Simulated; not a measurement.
C3H9SSi, charge -1, singlet, geometry from GFN2-xTB (a state made from the parent by changing its charge) (a gas-phase anion, which may not be bound at this level); MP2/STO-3G.

Here is a job for the program.
Input:
```yaml
crystal:
  periodic: [false, false, false]
  atoms:
    - {symbol: C, position_ang: [-0.66527905, 1.39158027, -1.26798844]}
    - {symbol: Si, position_ang: [-0.03507884, -0.04241848, -0.15351759]}
    - {symbol: C, position_ang: [1.43819436, -0.76993238, -1.15138511]}
    - {symbol: C, position_ang: [-1.40188933, -1.38222373, -0.33324230]}
    - {symbol: S, position_ang: [0.40325756, 0.48763215, 1.76479966]}
    - {symbol: H, position_ang: [-0.88868398, 1.07031541, -2.28394357]}
    - {symbol: H, position_ang: [-1.56974025, 1.82811284, -0.85120668]}
    - {symbol: H, position_ang: [0.07778923, 2.18330239, -1.32581044]}
    - {symbol: H, position_ang: [1.82554760, -1.66085812, -0.66299329]}
    - {symbol: H, position_ang: [1.16582809, -1.04088496, -2.17005435]}
    - {symbol: H, position_ang: [2.25285442, -0.05177741, -1.20523852]}
    - {symbol: H, position_ang: [-1.60814861, -1.63892436, -1.37095497]}
    - {symbol: H, position_ang: [-2.33142107, -1.04009766, 0.11535357]}
    - {symbol: H, position_ang: [-1.11119842, -2.29398882, 0.18299504]}
basis:
  gaussian:
    orbitals: STO-3G
total_charge: -1
magnetization: {spin_polarized: false}
correlation: {method: mp2}
```

What does the program print? Leave out banner, timings and long lists.


```
Functional definition: HF
525 factors; integrals over basis functions are off by at most 3.7e-5 eV
mean field evaluation 1: about -21660.6475 eV, gradient 2.5e1 eV
mean field evaluation 2: about -21660.8097 eV, gradient 2.5e1 eV
mean field evaluation 4: about -21664.1980 eV, gradient 2.0e0 eV
mean field evaluation 8: about -21664.2275 eV, gradient 1.3e-2 eV
mean field -21664.22751406 eV, -796.1456766010 hartree, gradient 2.9e-7 eV, S^2 0.000000; 0 other end points of the search recorded, 0 dependent functions left out
13 core orbitals not correlated
reference -21664.22751406 eV, -796.1456766010 hartree; 16, 16 occupied and 13, 13 virtual orbitals, 525 factors
second order -5.58223728 eV of doubles, -0.00000000 eV of singles
Total energy: -21669.80975134 eV, -796.3508200372 hartree
```
